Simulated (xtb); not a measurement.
xtb input (GFN2-xTB):

```bash
xtb mol.xyz --gfn 2 --ohess tight --chrg 1 --uhf 0
```
mol.xyz:
```
4

C     -0.18217838     0.02890356    -0.03206926
I      1.72406310     0.02082188     0.04011259
H     -0.77431546     0.96121244    -0.05258940
H     -0.78578214    -0.96306771     0.00316824
```

End of the output:

```
    mode    ω/cm⁻¹     T·S(HO)/kcal·mol⁻¹    T·S(FR)/kcal·mol⁻¹   T·S(vib)
   ------------------------------------------------------------------------
Note: The following floating-point exceptions are signalling: IEEE_DENORMAL
normal termination of xtb
   ------------------------------------------------------------------------

   temp. (K)  partition function   enthalpy   heat capacity  entropy
                                   cal/mol     cal/K/mol   cal/K/mol   J/K/mol
 298.15  VIB   1.06                  137.036      1.942      0.571
         ROT  0.281E+04              888.752      2.981     18.760
         INT  0.297E+04             1025.788      4.923     19.331
         TR   0.162E+28             1481.254      4.968     40.722
         TOT                        2507.0424     9.8909    60.0530   251.2616

       T/K    H(0)-H(T)+PV         H(T)/Eh          T*S/Eh         G(T)/Eh
   ------------------------------------------------------------------------
    298.15    0.399523E-02    0.259884E-01    0.285331E-01   -0.254466E-02
   ------------------------------------------------------------------------

         :::::::::::::::::::::::::::::::::::::::::::::::::::::
         ::                  THERMODYNAMIC                  ::
         :::::::::::::::::::::::::::::::::::::::::::::::::::::
         :: total free energy          -6.384723558609 Eh   ::
         ::.................................................::
         :: total energy               -6.382178894412 Eh   ::
         :: zero point energy           0.021993207398 Eh   ::
         :: G(RRHO) w/o ZPVE           -0.024537871596 Eh   ::
         :: G(RRHO) contrib.           -0.002544664198 Eh   ::
         :::::::::::::::::::::::::::::::::::::::::::::::::::::

optimized geometry written to: xtbopt.xyz

           -------------------------------------------------
          | TOTAL ENERGY               -6.382178894412 Eh   |
          | TOTAL ENTHALPY             -6.356190460692 Eh   |
          | TOTAL FREE ENERGY          -6.384723558609 Eh   |
          | GRADIENT NORM               0.000245575319 Eh/α |
          | HOMO-LUMO GAP               1.322914198078 eV   |
           -------------------------------------------------

------------------------------------------------------------------------
------------------------------------------------------------------------
 total:
 SCF:
 ANC optimizer:
 analytical hessian:
```
